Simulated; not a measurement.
Results of a calculation; reference values are marked as such.
Fr LXXXIV, configuration [He] 2s2.

Level of theory: non-relativistic Kohn-Sham, TPSS, spin-polarised, spherical densities, point nucleus; meta-GGA in the generalised Kohn-Sham scheme; relativity is left out, which matters for an element this heavy (a radial shooting solver on a logarithmic mesh with Libxc functionals).

Energy parts (Ry):
part                       energy
total                 -18651.8191
kinetic                18651.5891
electron-nucleus      -37572.4926
Hartree                  411.5108
exchange-correlation    -142.4264

Orbitals (lengths in bohr, moments of r in powers of bohr; r(90%) holds 90 % of the orbital's charge):
orbital	occ.	eigenvalue (Ry)	r(90%)
1s	2	-7353.232	0.0308
2s	2	-1788.900	0.107

The highest occupied level is 2s at -24339 eV. The density falls to 0.001 e/bohr^3 at r = 0.26 bohr. Virial ratio -V/T = 2.00001. For comparison, the ionisation energy in NIST's Atomic Spectra Database is 28260 eV (theoretical). In exact Kohn-Sham theory the highest level is minus the ionisation energy, but local and semilocal functionals leave it too shallow, through self-interaction and a potential that decays too fast; potentials with the right tail come closer. The electron density at the nucleus is 4.659e+05 e/bohr^3. Summed over all electrons, <r^2> = 0.01229 bohr^2, which gives a Langevin (diamagnetic) susceptibility term of -0.00974 x 10^-6 cm^3/mol.

Cost: the calculation behind this took 0.39 s on one thread (processor not recorded).
